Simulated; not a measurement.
No XXXIV, configuration [Xe] 4f14 5d1.

Method: non-relativistic Kohn-Sham, LDA (Slater exchange, Perdew-Wang correlation), spin-unpolarised, spherical densities, point nucleus; relativity is left out, which matters for an element this heavy; computed with a radial shooting solver on a logarithmic mesh with Libxc functionals.

Energy parts (hartree):
| part | energy |
|---|---|
| total | -32298.0468 |
| kinetic | 32291.6156 |
| electron-nucleus | -73994.4824 |
| Hartree | 9866.5979 |
| exchange-correlation | -461.7779 |

Orbitals (lengths in bohr, moments of r in powers of bohr):
orbital,occ.,eigenvalue (hartree),<r^2>,<r^4>,<1/r>
1s,2,-4609.062,0.0002933,2.164e-07,101.4
2s,2,-847.0951,0.004467,0.00003326,24.16
2p,6,-823.7546,0.003269,0.00002047,24.21
3s,2,-247.6773,0.02642,0.001029,9.615
3p,6,-235.9947,0.02396,0.0008817,9.589
3d,10,-214.1466,0.01793,0.0005489,9.553
4s,2,-91.33731,0.1127,0.01777,4.487
4p,6,-85.72856,0.1115,0.01773,4.422
4d,10,-75.22689,0.1069,0.01707,4.297
4f,14,-60.58748,0.09260,0.01422,4.112
5s,2,-44.48476,0.3850,0.1990,2.359
5p,6,-41.95749,0.3978,0.2142,2.302
5d,1,-37.34735,0.4232,0.2468,2.189
6s,0,-26.45788,1.017,1.358,1.452
6p,0,-25.19066,1.063,1.491,1.418

The highest occupied level is 5d at -1016.3 eV. The electron density at the nucleus is 7.68e+05 e/bohr^3.

Time and hardware: the run behind this took 0.1 s on one thread (processor not recorded).
